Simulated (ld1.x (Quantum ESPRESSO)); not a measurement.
**Th: TM pseudisation with PBE, scalar-relativistic reference atom.**

```
Element                 : thorium (Th)
Generator               : ld1.x (Quantum ESPRESSO) 7.5
Type                    : norm-conserving Troullier–Martins (Kleinman–Bylander form)
Functional              : PBE
Relativity              : scalar-relativistic
Frozen core             : [Rn]
Valence charge          : 4
Reference configuration : 5f0 6d2 7s2 7p0
Partial waves           : 7s (bound): rc 3.00 bohr; 7p (bound, empty): rc 4.20 bohr; 6d (bound): rc 3.40 bohr; 5f (bound, empty): rc 1.65 bohr
Local potential         : all-electron potential smoothed inside 4.15 bohr (lloc = -1)
Core correction         : Bessel-smoothed model core inside 0.80 bohr
```

All-electron outer shells of the reference configuration (PBE, scalar-relativistic, ld1.x):

```json
{"shell": "6s", "level (eV)": "-45.89", "outermost node (bohr)": "0.81", "outermost maximum (bohr)": "1.42"}
{"shell": "6p", "level (eV)": "-23.33", "outermost node (bohr)": "0.93", "outermost maximum (bohr)": "1.67"}
{"shell": "7s", "level (eV)": "-4.41", "outermost node (bohr)": "1.82", "outermost maximum (bohr)": "3.53"}
{"shell": "5f", "level (eV)": "-3.80", "outermost node (bohr)": "0.46", "outermost maximum (bohr)": "1.15"}
{"shell": "6d", "level (eV)": "-3.08", "outermost node (bohr)": "1.13", "outermost maximum (bohr)": "2.43"}
{"shell": "7p", "level (eV)": "-1.25", "outermost node (bohr)": "2.27", "outermost maximum (bohr)": "4.89"}
```

Q: Estimate the cutoffs (Ry, on a coarse ladder) from which the occupation-weighted sum of valence levels, in a spherical-Bessel basis at the reference potential, stays within 10 and 1 mRy of its value at 400 Ry.

A: 8 Ry and 18 Ry. The cutoffs count occupied waves only; the empty 5f level needs 80 Ry at the loose tolerance.

Q: What does a ghost test show?

A: No extra level below or beside the all-electron valence levels (s, p, d, f tested). The logarithmic derivative shows an extra or strongly shifted pseudo pole above the reference energy (s near 0.61 Ry, p near 1.55 Ry).

Q: Tests: 5f0 6d2 7s1 7p0; 5f0 6d2 7s0 7p0; 5f0 6d1 7s0 7p0; 5f0 6d2 7s0 7p1; 5f0 6d3 7s1 7p0; 5f0 6d2 7s0 7p2; 5f1 6d2 7s0 7p0. Which has the largest error in its energy relative to the reference configuration, and how large is it?

A: 5f1 6d2 7s0 7p0, with -765 meV (all-electron minus pseudo) on +7.96 eV.

Timing: the run behind this needed 2.3 s of wall time on one thread (processor not recorded).
